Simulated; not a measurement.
`[CH3][Ti-]1([OH])([Cl])[O]C=CC=[O+]1` + H–F → `[CH3][Ti-]1([OH])([F])[O]C=CC=[O+]1` + HCl at 600 K and 1 bar (ligand exchange at a Ti–Cl bond).

Program: an electronic-structure code. Geometries: PBE0-D4/def2-TZVP. ΔE: electronic, gas phase. CBS: MP2 limit from def2 TZ/QZ plus the TZ coupled-cluster correction, frozen cores. This one scheme is used for every species. For Ti outer-core shells are correlated without core-valence functions, which leaves a few kJ/mol of doubt a bond. Scalar relativity is left out up to krypton. Each species was taken in one conformer, which may not be the lowest.

```csv
species,CCSD(T)/CBS energy (Eh),H − E (kJ/mol),S (J/(mol·K))
`[CH3][Ti-]1([OH])([Cl])[O]C=CC=[O+]1`,-1690.80885,384.6,607.4
H–F,-100.39570,42.3,194.0
`[CH3][Ti-]1([OH])([F])[O]C=CC=[O+]1`,-1330.82757,385.3,593.6
HCl,-460.38127,35.4,207.2
```

H − E and S are ideal-gas, rigid-rotor, harmonic terms from PBE0-D4/def2-TZVP, for one conformer and one mirror image of each species. 1 Eh = 2625.50 kJ/mol, R = 8.31446 J/(mol·K).

Task: By hand: ΔE, ΔH, ΔS and ΔG.

Result: ΔE = (-1330.82757) + (-460.38127) − (-1690.80885) − (-100.39570) = -0.00429 Eh = -11.3 kJ/mol. Δ(H − E) = 385.3 + 35.4 − 384.6 − 42.3 = -6.2, so ΔH = -17.5 kJ/mol. ΔS = 593.6 + 207.2 − 607.4 − 194.0 = -0.6 J/(mol·K). ΔG = -17.5 − 600 × (-0.6)/1000 = -17.1 kJ/mol.

Task: By hand: the equilibrium constant, and the temperature at which ΔG would vanish if ΔH and ΔS stayed fixed.

Result: log₁₀ K = −ΔG/(RT ln 10) = 1.5. ΔG = 0 at ΔH/ΔS = 29167 K, far beyond where these terms or the molecules hold.

The number of gas molecules stays the same, so ΔS is small and ΔH decides. A doubt of 5 kJ/mol in ΔE shifts log₁₀ K by 0.4 here. Other conformers and mirror images would add mixing entropy, several J/(mol·K) or more a flexible species. Modes under 60 cm⁻¹, often nearly free rotors, make the harmonic entropy too high. These are equilibria of isolated gas molecules and say nothing of rates. Largest T1 diagnostic: 0.023 (customary marks: 0.02 for closed shells, 0.045 for open ones).

Wall times of runs on species here (2 to 16 atoms): PBE0-D4/def2-TZVP relaxation (4 runs), 0.65 to 43 s each on 2 to 4 threads, plus one NVIDIA H100 GPU for 2 of the runs; PBE0-D4/def2-TZVP vibrational analysis (4 runs), 1.2 s to 5 min each on 2 to 4 threads, plus one NVIDIA H100 GPU for 2 of the runs. The processor was AMD EPYC 7R13 (where recorded). Some hosts and some GPUs were shared, so the times are rough. The program was a development build.
